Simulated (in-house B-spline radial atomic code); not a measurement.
Whole-atom quantities along the 19-electron series, configuration 1s2 2s2 2p6 3s2 3p6 3d3/2(1). Breit and QED terms are first order and not part of the total energy; the density at the nucleus is averaged over the nuclear charge. Computed with a radial B-spline atomic code at the basis-set limit: Dirac-Hartree-Fock, jj configuration that fills j = l - 1/2 first, finite nuclei.

For ions that NIST doesn't list, the configuration is carried over from the isoelectronic series.

```tsv
ion	Z	E/Z² (Eh)	Σ<r²> (bohr²)	n(0)/Z³ (bohr⁻³)	Lamb diamagnetic shielding (ppm)	repulsion over attraction	Breit energy (eV)	vacuum polarisation (eV)
Ds91+	110	-2.7824	0.14066	18.05	14038.4	0.028618	1629.37	-683.02
Rg92+	111	-2.7973	0.13706	19.192	14340.4	0.028189	1687.88	-730.06
Cn93+	112	-2.8125	0.13357	20.36	14652.4	0.027764	1748.42	-780.26
Fl95+	114	-2.8443	0.12686	22.984	15311.6	0.026919	1876.23	-892.48
Mc96+	115	-2.861	0.12364	24.508	15661.2	0.026498	1943.82	-955.56
Lv97+	116	-2.878	0.12052	26.07	16023.3	0.026081	2013.88	-1022.98
Ts98+	117	-2.8956	0.11747	27.81	16401.2	0.025664	2086.73	-1096.12
Og99+	118	-2.9138	0.11451	29.689	16794.8	0.025248	2162.46	-1175.08
```

(1) With what power of Z does the column «vacuum polarisation (eV)» change over this range?

## Answers

(1) A fit of the logarithm of its size against log Z from Z = 110 to 118 has slope 7.72.

Timing: 8 timed runs behind this took 0.18 to 0.3 s of wall time each (median 0.23 s), on one thread (processor not recorded).
